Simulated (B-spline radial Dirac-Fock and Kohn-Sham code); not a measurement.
# Compton profile of Pa⁶⁵⁺

System: the Pa⁶⁵⁺ ion, 1s2 2s2 2p6 3s2 3p6 3d8.

Calculated with a radial B-spline solver, using the impulse approximation on configuration-average Dirac-Fock orbitals. pz is in atomic units of momentum; subshell profiles are per electron, for a selection of subshells; open shells are spread over both j values by their weights.

```csv
pz,J total,J 1s1/2,J 3s1/2,J 3p1/2,J 3d5/2
0,0.6725,0.00756,0.0566,0.0332,0.0242
0.97,0.6706,0.00755,0.0557,0.0332,0.0242
1.4,0.6686,0.00755,0.0549,0.0332,0.0242
2.1,0.6638,0.00755,0.0528,0.0331,0.0242
3,0.6548,0.00754,0.0491,0.0330,0.0242
4.4,0.6344,0.00752,0.0417,0.0326,0.0242
6.5,0.5903,0.00747,0.0294,0.0307,0.0240
9.5,0.5055,0.00737,0.0148,0.0253,0.0230
14,0.3656,0.00716,0.00562,0.0143,0.0190
20,0.2221,0.00677,0.00468,0.00436,0.0111
30,0.1026,0.00595,0.00241,0.00133,0.00306
43,0.04395,0.00475,0.000387,0.00114,0.000490
63,0.01597,0.00310,0.000150,0.000447,3.88e-05
92,0.005581,0.00156,0.000105,9.95e-05,2.08e-06
130,0.001970,0.000654,4.29e-05,2.03e-05,< 1e-6
```

J(0) = 0.6725. The 3p3/2 subshell gives the largest part, 22 %.

Mean momentum ⟨p⟩ by subshell (a.u.): 1s1/2 109, 2s1/2 38.9, 2p1/2 50.5, 2p3/2 41.0, 3s1/2 20.1, 3p1/2 23.8, 3p3/2 21.1, 3d3/2 25.1, 3d5/2 24.3.
